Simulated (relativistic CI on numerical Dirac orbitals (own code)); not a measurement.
Crystal-field levels of Cm4+, 5f6

Calculated by Dirac-Coulomb-Breit CI, KLI orbitals optimised for each configuration, QED by a radiative potential, one configuration in a parametric crystal field, unscaled Slater integrals (own radial code). With so little scaling, terms lie 10 to 35 % too far apart, which can change the order of excited levels.

Field parameters in Wybourne normalisation. The field is a parameter set, without covalency.

S and J are read from ⟨S²⟩ = S(S + 1) and ⟨J²⟩ = J(J + 1) of each level; they are not fictitious spins.

D3d, B20 = 10, B40 = 3480, B43 = -4650, B60 = -80, B63 = 2260, B66 = -2600 cm⁻¹, the lowest 10 levels:

```csv
E (cm⁻¹),Degeneracy,Irrep,S,J
0.0,1,A1,2.53,0.27
2613,1,A2,2.73,1.18
2664,2,E,2.73,1.14
5050,1,A1,2.85,2.17
5093,2,E,2.85,2.14
6097,2,E,2.84,2.10
7992,1,A2,2.89,3.07
8074,2,E,2.89,3.13
8308,2,E,2.88,3.07
8456,1,A2,2.88,3.11
```

D3h, B20 = 370, B40 = -830, B60 = -1050, B66 = 1160 cm⁻¹, the lowest 10 levels:

| E (cm⁻¹) | Degeneracy | S | J |
| --- | --- | --- | --- |
| 0.0 | 1 | 2.53 | 0.03 |
| 2650 | 2 | 2.73 | 1.01 |
| 2739 | 1 | 2.73 | 1.01 |
| 5515 | 2 | 2.84 | 2.01 |
| 5526 | 2 | 2.84 | 2.01 |
| 5657 | 1 | 2.84 | 2.01 |
| 8117 | 1 | 2.89 | 3.00 |
| 8174 | 1 | 2.89 | 3.01 |
| 8211 | 2 | 2.89 | 3.01 |
| 8251 | 1 | 2.89 | 3.01 |

The next free-ion level lies 2679 cm⁻¹ above the lowest; the ground level cannot split, and the field only mixes in higher J.

Levels of this model without a field, named by their leading LS term: 7F_0 0, 7F_1 2679, 7F_2 5548, 7F_3 8215, 7F_4 10623, 7F_5 12721, 7F_6 14318, 7F_0 15738 cm⁻¹.
